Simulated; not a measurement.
Reactions of `CCCC(C)CCC`.

Program: an electronic-structure code. Geometries: PBE0-D4/def2-TZVP. ΔE: electronic, gas phase. CCSD(T)/CBS is the MP2 limit (def2-TZVPP, def2-QZVPP) plus CCSD(T) − MP2 in def2-TZVPP, frozen cores. This one scheme is used for every species. DFT in def2-TZVPP. Triplets are unrestricted, without spin–orbit coupling. def2 core potentials past Kr. For I, Sn outer-core shells are correlated without core-valence functions, which leaves a few kJ/mol of doubt a bond. Each species was taken in one conformer, which may not be the lowest.

```tsv
reaction	r2SCAN-D4 (eV)	HF/CBS(def2) (eV)
`CCCC(C)CCC` → `CCCC(CC)CC`	0.04	0.07
`CCCC(C)CCC` + H₂S → `CCCS` + `CCCCC`	0.08	0.00
`CCCC(C)CCC` + H₂ → `CCCCCCC` + CH₄	-0.71	-1.00
`CCCC(C)CCC` + `[OH][AlH][I]` → `CC[O][AlH][I]` + `CCCC(C)C`	0.38	0.27
`CCCC(C)CCC` → `CCCC(C)CC` + `[CH2]` (triplet)	4.25	2.94
`CCCC(C)CCC` + `[SH][SnH]([Cl])[Cl]` → `C[S][SnH]([Cl])[Cl]` + `CCCCCCC`	0.06	0.02
`CCCC(C)CCC` → `CCC(CC)C(C)C`	0.04	0.19
`CCCC(C)CCC` → `CCCCCCC` + `[CH2]` (triplet)	4.28	2.88
`CCCC(C)CCC` + CH₄ → `CCCC(C)C` + propane	0.06	-0.04
`CCCC(C)CCC` + `CCF` → `CCCCF` + `CCCC(C)C`	-0.03	-0.06
```

Give the CCSD(T)/CBS values in the same order. (Estimate.)

Computed: 0.03, 0.14, -0.67, 0.45, 4.51, 0.09, 0.02, 4.55, 0.08, -0.02 eV.

Largest T1 diagnostic: 0.011, for `[SH][SnH]([Cl])[Cl]`.

Wall times of runs on species here: PBE0-D4/def2-TZVP vibrational analysis (9 runs), 0.15 s to 3.5 min each. They ran on 2 to 4 threads of various AMD EPYC, Arm Neoverse and Intel Xeon processors (where recorded), plus one NVIDIA H100 GPU for one of the runs. Some shared hosts and GPUs; development build.
